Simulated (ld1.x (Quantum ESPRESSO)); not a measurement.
**oxygen (O) ultrasoft: all-electron and pseudo phase curves**

ld1.x (Quantum ESPRESSO) 7.5 input, shortened:

```
&input
   title='O', zed=8., rel=1, dft='PBESOL', iswitch=3,
   config='[He] 2s2 2p4'
 /
 &inputp
   pseudotype=3, tm=.true., lloc=-1, rcloc=1.20,
   nlcc=.false.
 /
4
2S  1  0   2.00   0.00  0.60  0.80  0.0
2S  1  0   0.00  -1.15  0.60  0.80  0.0
2P  2  1   4.00   0.00  1.45  1.95  0.0
2P  2  1   0.00   2.10  1.45  1.95  0.0
 &test
   configts(1)='2s2 2p4'
 /
```

The phase is arctan(r·u′/u) with u = r·R(r), unwrapped; energies in Ry, scanned from -4 to 5 Ry. A pole is an energy at which the radial function vanishes at the test radius. The pseudo phase is shifted by a multiple of π to meet the all-electron one at the reference energy, and phase errors are pseudo minus all-electron; the curves can meet again beyond the range given. Levels narrower than the energy grid can be missing from the lists of poles.

For each channel, where are the poles, and over which energies does the pseudopotential scatter like the atom?

| channel | radius (bohr) | reference energy (Ry) | poles, all-electron | poles, pseudo | unbroken range about the reference energy with phases within 0.05 rad | phase error 1 Ry above the reference energy (rad) |
| --- | --- | --- | --- | --- | --- | --- |
| s | 2.15 | -1.75 | -1.42 | -1.42 | the whole range | -0.000 |
| p | 2.15 | -0.66 | -0.24 | -0.19, 3.10 | -0.9 to 0.1 | +0.063 |

A Bessel basis up to 400 Ry misses an occupied level by 0.48 Ry, so cutoffs and ghosts were not judged. Its overlap operator is not positive definite in a basis up to 400 Ry (lowest eigenvalue s -821.74), so the file is unfit for use: the generalised eigenproblem breaks down once the basis is large enough, and its test numbers describe a broken file.

Phases in the s channel:

```
E (Ry)  all-electron  pseudo
 -4.00         1.300   1.300
 -3.76         1.285   1.285
 -3.52         1.268   1.268
 -3.28         1.245   1.245
 -3.04         1.214   1.214
 -2.80         1.170   1.170
 -2.56         1.096   1.096
 -2.32         0.945   0.945
 -2.08         0.469   0.469
 -1.84        -0.878  -0.878
 -1.60        -1.429  -1.429
 -1.36        -1.599  -1.599
 -1.12        -1.684  -1.684
 -0.88        -1.739  -1.739
 -0.64        -1.782  -1.782
 -0.40        -1.820  -1.820
 -0.16        -1.857  -1.857
  0.08        -1.895  -1.895
  0.32        -1.938  -1.938
  0.56        -1.988  -1.988
  0.80        -2.049  -2.049
  1.04        -2.127  -2.127
  1.28        -2.231  -2.231
  1.52        -2.375  -2.375
  1.76        -2.580  -2.581
  2.00        -2.870  -2.871
  2.24        -3.231  -3.233
  2.48        -3.592  -3.593
  2.72        -3.878  -3.879
  2.96        -4.081  -4.082
  3.20        -4.222  -4.223
  3.44        -4.323  -4.324
  3.68        -4.398  -4.398
  3.92        -4.455  -4.456
  4.16        -4.501  -4.501
  4.40        -4.538  -4.538
  4.64        -4.569  -4.569
  4.88        -4.595  -4.595
```

Timing: the calculation behind this needed 0.6 s (wall time) on one thread (processor not recorded).
